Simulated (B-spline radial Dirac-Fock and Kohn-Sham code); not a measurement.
Satellites and hypersatellites of the K lines of Fr⁺

System: the Fr⁺ ion, configuration [Xe] 4f14 5d10 6s2 6p6.

Calculated with a radial B-spline solver, using Dirac-Fock ΔSCF + Breit + QED. Each two-hole energy is an average over J within one jj subconfiguration, not an observable level; in light atoms, where LS coupling holds, the j-resolved values are not observed lines, and for a K spectator the Kα1 hypersatellite is nearly forbidden. Correlation and solid-state effects are left out.

Lines without a spectator: Kα2 (K-L2) 83223.7 eV, Kα1 (K-L3) 86099.0 eV, Kβ3 (K-M2) 96802.0 eV, Kβ1 (K-M3) 97460.7 eV. Shifts in eV with one spectator hole (a dash: not computed, or left out as unreliable):

```csv
spectator hole,Kα2,Kα1,Kβ3,Kβ1
K (1s),+1270.6,+1409.7,+1657.6,+1690.9
L2 (2p1/2),+173.9,+246.8,–,+437.9
L3 (2p3/2),+107.7,+127.2,+289.4,–
M2 (3p1/2),–,+41.4,+72.7,+86.9
M3 (3p3/2),+17.61,–,+53.7,+55.9
M4 (3d3/2),+5.24,+2.31,–,–
M5 (3d5/2),-0.98,+4.22,–,–
```
